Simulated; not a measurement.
The numbers below are computed, except where a source is named.
Polarisability of neutral seaborgium, [Rn] 5f14 6d4 7s2, at imaginary frequency. Code: a radial shooting solver on a logarithmic mesh with Libxc functionals. Model: scalar-relativistic Kohn-Sham, exchange-only LDA, spin-polarised, spherical densities, finite nucleus; open shells are filled with parallel spins first (spin-orbit coupling, left out, can overturn this in heavy ions); Fermi nuclear charge, rms radius 5.97 fm (estimated from 0.836 A^(1/3) + 0.57 fm). Response by self-consistent Sternheimer equations with the Hartree and adiabatic exchange-only LDA kernel, the relativistic mass of each level held fixed and spin-orbit coupling left out.

| w (hartree) | alpha1(iw) (bohr^3) |
|---|---|
| 0.00266 | 67.44 |
| 0.0143 | 67.07 |
| 0.0360 | 65.14 |
| 0.0697 | 60.06 |
| 0.118 | 51.46 |
| 0.186 | 40.78 |
| 0.280 | 30.09 |
| 0.413 | 20.90 |
| 0.605 | 13.82 |
| 0.892 | 8.752 |
| 1.35 | 5.287 |
| 2.12 | 2.979 |
| 3.59 | 1.487 |
| 6.94 | 0.5803 |
| 17.5 | 0.1309 |

Static values: alpha1 = 67.46 bohr^3 (9.996 angstrom^3; uncoupled 143.6). C6 = 882.1, triple-dipole C9 = 40120 atomic units. One-pole (London) frequency 4 C6 / (3 alpha1^2) = 0.258 hartree, against 0.136 for minus the highest occupied eigenvalue. Recommended static value: 40 bohr^3 (Schwerdtfeger and Nagle, 2023 table).

Time and hardware: the run behind this took 2.9 s (wall time) on one thread (processor not recorded).
